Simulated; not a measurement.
The numbers below are computed, except where a source is named.
Problem. Coulomb parameter of the 4f shell of the gadolinium ion Gd2+ in the model configuration [Xe] 4f6.5 5d1.5, as a second difference U = [E(n + 1) + E(n - 1) - 2 E(n)] / (1)^2 with all orbitals relaxed. "Bare": the charge of the atom changes with n. "Screened": the 5d shell takes up the change at fixed total charge, which measures U(4f,4f) + U(5d,5d) - 2 U(4f,5d). Code: a radial shooting solver on a logarithmic mesh with Libxc functionals. Model: scalar-relativistic Kohn-Sham, PBEsol, spin-unpolarised, spherical densities, point nucleus. Estimate both.

Solution. U(bare) = 17.380 eV, U(screened by 5d) = 5.255 eV, against the Slater integral F0(4f,4f) = 30.295 eV with frozen orbitals.

Cost: 5 timed runs behind this took 0.16 to 0.18 s of wall time each (median 0.17 s), on one thread (processor not recorded).
